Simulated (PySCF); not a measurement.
F₆In₂, singlet, geometry from GFN2-xTB (such geometries of metal compounds can be far from the true shape) (all electrons, no relativity); PBE/3-21G run with PySCF.

PySCF was given this input:
```python
from pyscf import gto, scf, dft

mol = gto.M(
    atom='''
In    1.74099169   -0.01457952   -0.01075357
In   -1.74099169    0.01457952    0.01075357
F     0.01100929    1.31810804   -0.00467725
F     2.57153792    0.70450355    1.59715992
F     2.53945477   -0.74730434   -1.62872896
F    -0.01100929   -1.31810804    0.00467725
F    -2.55148641   -0.69320596    1.63384055
F    -2.55950628    0.73600675   -1.60227151
''',
    basis='3-21g',
    verbose=5,
)

mf = dft.RKS(mol)
mf.xc = 'pbe'
mf.kernel()
```

It wrote (shortened):

```
PySCF version 2.14.0

[INPUT] verbose = 5
[INPUT] max_memory = 4000
[INPUT] num. atoms = 8
[INPUT] num. electrons = 152
[INPUT] charge = 0
[INPUT] spin (= nelec alpha-beta = 2S) = 0
[INPUT] symmetry False subgroup None
[INPUT] Mole.unit = angstrom
[INPUT] Symbol           X                Y                Z      unit          X                Y                Z       unit  Magmom
[...]
[INPUT] ---------------- BASIS SET ----------------
[INPUT] l, kappa, [nprim/nctr], expnt,             c_1 c_2 ...
[INPUT] F
[...]
                                62.2446           0.349308
                                13.434            0.709632
[...]
                                2.08617           1.22314
[...]
                                2.08617           0.852321
[...]
[INPUT] In
[...]
                                1848.9136         0.367675
                                406.36833         0.690136
[...]
                                119.7744          0.083444
                                38.66927          0.969688
[...]
                                22.49642          0.059773
                                6.697117          1.082148
[...]
                                2.502158          0.463364
                                0.942025          0.821968
[...]
                                0.16597           1.189893
[...]
                                119.7744          0.609651
                                38.66927          0.397025
[...]
                                22.49642          0.529087
                                6.697117          0.662068
[...]
                                2.502158          0.503676
                                0.942025          0.558181
[...]
                                0.16597           0.990331
[...]
                                28.394632         0.488498
                                8.924805          0.585019
[...]
                                1.537148          0.569311
                                0.499492          0.384064

nuclear repulsion = 1646.03048412271
number of shells = 56
number of NR pGTOs = 252
number of NR cGTOs = 116
basis = 3-21g
ecp = {}

******** <class 'pyscf.dft.rks.RKS'> ********
method = RKS
initial guess = minao
damping factor = 0
level_shift factor = 0
DIIS = <class 'pyscf.scf.diis.CDIIS'>
diis_start_cycle = 1
diis_space = 8
diis_damp = 0
SCF conv_tol = 1e-09
SCF conv_tol_grad = None
SCF max_cycles = 50
direct_scf = True
direct_scf_tol = 1e-13
[...]
  3.04114811e+00  3.16150904e+00  3.18157818e+00  3.24081840e+00]
nelec by numeric integration = 151.99993205520983
E1 = -19909.164979795827  E2 = 6234.307425248412  Ecoul = 6607.994087396203  Exc = -373.6866621477908
cycle= 11 E= -12028.8270704247  delta_E= -7.46e-11  |g|= 2.75e-06  |ddm|= 1.7e-05
[...]
  mo_energy =
[-9.78749617e+02 -9.78749605e+02 -1.43582620e+02 -1.43582619e+02
 -1.33630349e+02 -1.33630284e+02 -1.33629899e+02 -1.33629854e+02
 -1.33629328e+02 -1.33629286e+02 -2.72495779e+01 -2.72495515e+01
 -2.41338044e+01 -2.41332746e+01 -2.40898789e+01 -2.40897326e+01
 -2.40895097e+01 -2.40894739e+01 -2.31126055e+01 -2.31125746e+01
 -2.31098101e+01 -2.31097738e+01 -2.31066470e+01 -2.31066278e+01
 -1.60727279e+01 -1.60726584e+01 -1.60724802e+01 -1.60723105e+01
 -1.60701679e+01 -1.60700850e+01 -1.60694011e+01 -1.60693964e+01
 -1.60689377e+01 -1.60689135e+01 -4.14563569e+00 -4.14563365e+00
 -2.80943440e+00 -2.80943312e+00 -2.80491679e+00 -2.80488339e+00
 -2.80122276e+00 -2.80121773e+00 -1.04889147e+00 -1.03834390e+00
 -1.01162538e+00 -1.01154730e+00 -1.00590557e+00 -1.00575560e+00
 -8.03293975e-01 -8.00310677e-01 -8.00282467e-01 -7.97383460e-01
 -7.97106518e-01 -7.95336163e-01 -7.89624504e-01 -7.87881950e-01
 -7.85733176e-01 -7.85104711e-01 -4.33516871e-01 -4.02926325e-01
 -3.79915266e-01 -3.54299443e-01 -3.49942128e-01 -3.45945294e-01
 -3.34320026e-01 -3.21634409e-01 -3.19113666e-01 -3.16106078e-01
 -2.98856960e-01 -2.91298579e-01 -2.88765596e-01 -2.87587180e-01
 -2.79824224e-01 -2.79391447e-01 -2.78030110e-01 -2.78023640e-01
 -1.40231795e-01 -1.04497694e-01 -4.86213473e-02 -2.90230883e-02
  9.98751096e-03  4.59048188e-02  5.32726272e-02  6.72452943e-02
  1.39286434e-01  1.60877847e-01  1.73678544e-01  1.92870430e-01
  2.01647187e-01  2.14222569e-01  2.54666703e-01  2.59673908e-01
  1.71253374e+00  1.73154774e+00  1.75076999e+00  1.75088102e+00
  1.75199310e+00  1.75569875e+00  1.77483534e+00  1.77937956e+00
  1.78903398e+00  1.79591904e+00  1.81128579e+00  1.86317868e+00
  1.87626008e+00  1.91115082e+00  1.91475191e+00  1.98209911e+00
  1.98292697e+00  2.00694878e+00  2.90180274e+00  3.01693190e+00
  3.04114833e+00  3.16150924e+00  3.18157863e+00  3.24081865e+00]
nelec by numeric integration = 151.99993205529418
E1 = -19909.164978323497  E2 = 6234.307423776137  Ecoul = 6607.994080091342  Exc = -373.6866563152056
Extra cycle  E= -12028.8270704247  delta_E= 5.46e-11  |g|= 6.3e-06  |ddm|= 6.63e-06
converged SCF energy = -12028.8270704247
```
